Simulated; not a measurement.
Reactions of CH$_{6}$B$_{3}$Cl, SMILES `BB(C)BCl`.

Calculated with an electronic-structure code (gas phase, PBE0-D4/def2-TZVP geometries, no zero-point term in ΔE). CCSD(T)/CBS is the MP2 limit (def2-TZVPP, def2-QZVPP) plus CCSD(T) − MP2 in def2-TZVPP, frozen cores. This one scheme is used for every species, atoms too. DFT in def2-TZVPP. B3LYP here is the variant with VWN-RPA as its local correlation; programs differ in this. No spin–orbit coupling; open shells (•) take unrestricted orbitals. Spin–orbit coupling would lower the free atoms: a little for B, C, Cl. Each species was taken in one conformer, which may not be the lowest.

| reaction | MP2/CBS(def2) (kJ/mol) | HF/CBS(def2) (kJ/mol) | B3LYP-D4 (kJ/mol) | ωB97M-V (kJ/mol) |
| --- | --- | --- | --- | --- |
| `BB(C)BCl` + `C=C` → `C=CB(C)BCl` + BH₃ | -20 | -19 | -7 | -10 |
| `BB(C)BCl` + `O[SiH2][SiH3]` → `[SiH3][SiH2]OBCl` + `BBC` | -146 | -164 | -145 | -148 |
| `BB(C)BCl` + H₂O → `BB(C)O` + `BCl` | -123 | -145 | -121 | -126 |
| `BB(C)BCl` + H–F → `BB(C)F` + `BCl` | -130 | -168 | -134 | -138 |
| `BB(C)BCl` + `C=C(F)CCl` → `BB(C)CCl` + `C=C(F)BCl` | -63 | -60 | -58 | -62 |
| `BB(C)BCl` + `CO[SiH2][SiH3]` → `[SiH3][SiH2]BCl` + `BB(C)OC` | -36 | -25 | -34 | -37 |
| `BB(C)BCl` → 3 B• + C• + Cl• + 6 H• | 3984 | 3123 | 3978 | 3977 |
| `BB(C)BCl` + `CC=N` → `CC(=N)BCl` + `BBC` | -10 | -10 | -3 | -7 |
| `BB(C)BCl` + CH₃OH → `BB(C)OC` + `BCl` | -134 | -145 | -128 | -132 |
| `BB(C)BCl` + SiH₄ → `CB([SiH3])BCl` + BH₃ | 17 | 18 | 22 | 22 |

(1) Give the CCSD(T)/CBS values in the same order. (Best estimate.)

Largest T1 diagnostic: 0.014, for `[SiH3][SiH2]BCl`.

Answers

(1) The program gave: -12, -143, -120, -130, -59, -39, 3921, -7, -131, 18 kJ/mol.

Wall times of runs on species here (2 to 13 atoms): PBE0-D4/def2-TZVPP single point (23 runs), 0.15 to 12 s each; PBE0-D4/def2-TZVP vibrational analysis (19 runs), 0.8 s to 6.2 min each. They ran on 2 to 4 threads of various AMD EPYC, Arm Neoverse and Intel Xeon processors (where recorded). Some hosts were shared with other jobs. The program was a development build.
